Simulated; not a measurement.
Reactions of BF2H4NSi (`BN[SiH](F)F`).

Calculated with an electronic-structure code (gas phase, PBE0-D4/def2-TZVP geometries, no zero-point term in ΔE). CCSD(T)/CBS adds triple-zeta CCSD(T) − MP2 to the extrapolated MP2 energy (def2 sets, frozen cores). This one scheme is used for every species. Functionals use def2-TZVPP. B3LYP here is the variant with VWN-RPA as its local correlation; programs differ in this. Each species was taken in one conformer, which may not be the lowest.

```tsv
reaction	CCSD(T)/CBS(def2) (kJ/mol)
`BN[SiH](F)F` + `C=CCO[SiH3]` → `F[SiH](F)O[SiH3]` + `BNCC=C`	-102
`BN[SiH](F)F` + `CC(O)[SiH3]` → `BOC(C)[SiH3]` + `N[SiH](F)F`	-18
`BN[SiH](F)F` + `O[Si](O)(O)O` → `BO[Si](O)(O)O` + `N[SiH](F)F`	5
`BN[SiH](F)F` + HCl → `F[SiH](F)Cl` + `BN`	-38
`BN[SiH](F)F` + `CN[SiH2]F` → `BN(C)[SiH2]F` + `N[SiH](F)F`	-4
`BN[SiH](F)F` + `CC(=O)O` → `CC(=O)O[SiH](F)F` + `BN`	?
`BN[SiH](F)F` + `CN[SiH2]O` → `CN([SiH2]O)[SiH](F)F` + `BN`	?
`BN[SiH](F)F` + `C=C[SiH2]S` → `C=C[SiH2]S[SiH](F)F` + `BN`	-7
`BN[SiH](F)F` + `N=C(F)S` → `B/N=C(/F)S` + `N[SiH](F)F`	23
`BN[SiH](F)F` + H₂O → `O[SiH](F)F` + `BN`	?
```

(1) Fill in the missing values. (Estimate.)

Largest T1 diagnostic: 0.015, for `CC(=O)O`.

Results:

(1) Computed: `BN[SiH](F)F` + `CC(=O)O` → `CC(=O)O[SiH](F)F` + `BN`: -37.2 kJ/mol; `BN[SiH](F)F` + `CN[SiH2]O` → `CN([SiH2]O)[SiH](F)F` + `BN`: -21.3 kJ/mol; `BN[SiH](F)F` + H₂O → `O[SiH](F)F` + `BN`: -55.4 kJ/mol.

Wall-clock times of runs on species here: PBE0-D4/def2-TZVP vibrational analysis (20 runs), 0.8 s to 4.1 min each. They ran on 2 to 4 threads of various AMD EPYC, Arm Neoverse and Intel Xeon processors (where recorded), plus one NVIDIA H100 GPU for one of the runs. Some shared hosts and GPUs; development build.
